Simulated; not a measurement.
All-electron atom: Fr+ in [Rn] (the NIST ground configuration).

Calculated with a radial shooting solver on a logarithmic mesh with Libxc functionals: scalar-relativistic Kohn-Sham, PBE, spin-polarised, spherical densities, finite nucleus; Fermi nuclear charge, rms radius 5.6951 fm.

Energy parts (eV):
total: -659828.56
kinetic: 758984.03
electron-nucleus: -1656372.59
Hartree: 249196.45
exchange-correlation: -11636.46

Orbitals (lengths in bohr, moments of r in powers of bohr):
| orbital | occ. | eigenvalue (eV) | <r^4> | <r> |
|---|---|---|---|---|
| 1s | 2 | -101314.1 | 2.625e-07 | 0.01480 |
| 2s | 2 | -18540.73 | 0.00003691 | 0.06222 |
| 2p | 6 | -15681.35 | 0.00003194 | 0.05719 |
| 3s | 2 | -4577.704 | 0.001310 | 0.1605 |
| 3p | 6 | -3771.363 | 0.001506 | 0.1635 |
| 3d | 10 | -3009.222 | 0.001158 | 0.1484 |
| 4s | 2 | -1111.497 | 0.02746 | 0.3502 |
| 4p | 6 | -847.4365 | 0.03737 | 0.3751 |
| 4d | 10 | -560.7334 | 0.04835 | 0.3914 |
| 4f | 14 | -249.5246 | 0.06421 | 0.3971 |
| 5s | 2 | -226.8456 | 0.5596 | 0.7500 |
| 5p | 6 | -148.8712 | 0.9428 | 0.8475 |
| 5d | 10 | -62.9352 | 2.341 | 1.034 |
| 6s | 2 | -33.6984 | 17.76 | 1.761 |
| 6p | 6 | -17.4178 | 49.50 | 2.236 |
| 7s | 0 | -5.9375 | 863.9 | 4.649 |

The highest occupied level is 6p at -17.418 eV. The density falls to 0.001 e/bohr^3 at r = 4.20 bohr. For comparison, the ionisation energy in NIST's Atomic Spectra Database is 22 eV (semi-empirical). In exact Kohn-Sham theory the highest level is minus the ionisation energy, but local and semilocal functionals leave it too shallow, through self-interaction and a potential that decays too fast; potentials with the right tail come closer. Summed over all electrons, <r^2> = 65.36 bohr^2, which gives a Langevin (diamagnetic) susceptibility term of -51.8 x 10^-6 cm^3/mol.

Beside tabulated values, note that scalar-relativistic runs lack spin-orbit coupling.

The calculation behind this took 0.32 s on one thread (processor not recorded).
